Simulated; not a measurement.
C$_{3}$H$_{9}$AlO (`C[CH](C)[AlH][OH]`). Charge 0, multiplicity 1.

```tsv
atom	x (Å)	y (Å)	z (Å)
C1	0.164	-1.624	-0.506
C2	0.145	-0.095	-0.508
C3	-1.266	0.451	-0.719
Al4	1.044	0.659	1.063
O5	0.453	2.134	1.671
H6	-0.450	-2.031	0.305
H7	1.172	-2.029	-0.382
H8	-0.239	-2.029	-1.441
H9	0.761	0.237	-1.360
H10	-1.939	0.137	0.085
H11	-1.287	1.542	-0.746
H12	-1.698	0.083	-1.658
H13	2.296	-0.016	1.777
H14	0.844	2.580	2.420
```

Task: What are the harmonic wavenumbers in cm⁻¹ at PBE0-D4/def2-TZVP (finite differences of forces, unscaled)? (Estimate.)

Result: The calculation gave: 26, 113, 181, 226, 247, 293, 331, 402, 491, 568, 585, 703, 858, 903, 919, 970, 990, 1106, 1186, 1239, 1314, 1394, 1414, 1475, 1491, 1493, 1501, 1896, 2977, 3017, 3019, 3077, 3081, 3099, 3115, 3959.

Task: Is this a minimum?

Result: Yes, all 36 modes are real.

Task: Give the ideal-gas thermochemistry at 298.15 K and 1 bar (rigid rotor, harmonic oscillator; point group C1, symmetry number 1).

Result: Zero-point energy 297.0 kJ/mol; H(298) − E = 321.0 kJ/mol; entropy 368.3 J/(mol·K), of which translation 164.7, rotation 112.2, vibration 91.4; G(298) − E = 211.2 kJ/mol. Modes under 100 cm⁻¹ are hindered rotations or soft bends, so the harmonic entropy is rough.

Wall-clock times of runs on this molecule (14 atoms): PBE0-D4/def2-TZVP relaxation, 2.1 min; PBE0-D4/def2-TZVP vibrational analysis, 3.1 min. They ran on 4 threads of AMD EPYC 7B13. The hosts were shared, so the times are rough. The program was a development build.
